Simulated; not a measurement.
Reaction (formal exchange of groups at the Al–N bond): `[NH2][AlH][Cl]` + `[NH2][Zn][SH]` → `[NH2][Zn][AlH][Cl]` + `NS`

Gas-phase electronic energies from the program, PBE0-D4/def2-TZVP geometries. CBS: MP2 limit from def2 TZ/QZ plus the TZ coupled-cluster correction, frozen cores. This one scheme is used for every species. Functionals use def2-TZVPP. Scalar relativity is left out up to krypton. Each species was taken in one conformer, which may not be the lowest.

`[NH2][AlH][Cl]`:

```xyz
6

N     0.092   -0.551   -0.818
Al   -0.012    0.543    0.552
Cl   -0.789   -0.222    2.345
H     0.448   -0.293   -1.725
H    -0.192   -1.517   -0.810
H     0.454    2.039    0.456
```

`[NH2][Zn][SH]`:

Cartesian coordinates in Å:
```
N -0.510 1.136 0.878
Zn 0.374 -0.186 0.005
S 1.580 -1.719 -0.916
H -0.748 1.968 0.358
H -1.302 0.876 1.448
H 0.607 -2.075 -1.773
```

`[NH2][Zn][AlH][Cl]`:

```xyz
7

N    -0.867   -1.512    1.363
Zn   -0.219   -0.285    0.184
Al    0.615    1.441   -1.340
Cl    2.401    2.430   -0.782
H    -1.596   -2.170    1.136
H    -0.348   -1.841    2.161
H     0.014    1.938   -2.722
```

`NS`:

```xyz
5

N     0.186    0.389   -0.385
S    -0.126   -0.858    0.731
H     0.928    0.991   -0.058
H     0.416    0.014   -1.294
H    -1.404   -0.536    1.006
```

CCSD(T)/CBS gives +63.6 kcal/mol.

Q: Another level gave +56.4 kcal/mol. Which?
A. PBE/def2-TZVPP
B. BHLYP/def2-TZVPP
C. RPA@PBE/def2-TZVPP
D. BLYP-D4/def2-TZVPP

A: A. PBE 56.4, BHLYP 62.3, BLYP-D4 58.2, RPA@PBE/def2-TZVPP 59.9 kcal/mol.

Largest T1 diagnostic among the species: 0.015.

Leaving LDA and LC-ωPBE aside and taking each functional with its dispersion term where it has one, the values, not all of them listed here, spread over 7.1 kcal/mol, from revPBE-D4 to r2SCAN0-D4. LDA lies +1.7 kcal/mol from PBE without D4. From r2SCAN to r2SCAN0 (25 % exact exchange), in def2-TZVPP and without D4, ΔE moves by +0.7 kcal/mol.

Wall times of runs on species here (5 to 7 atoms): BLYP-D4/def2-TZVPP single point (4 runs), 0.55 to 2.5 s each; PBE0-D4/def2-TZVPP single point (4 runs), 0.65 to 4.1 s each; r2SCAN0-D4/def2-TZVPP single point (4 runs), 1.2 to 8 s each; PBE0-D4/def2-TZVP relaxation (4 runs), 5.5 s to 1.9 min each. They ran on 2 to 4 threads of AMD EPYC 7R13 or Arm Neoverse V2 (where recorded). Some hosts were shared with other jobs. The program was a development build.
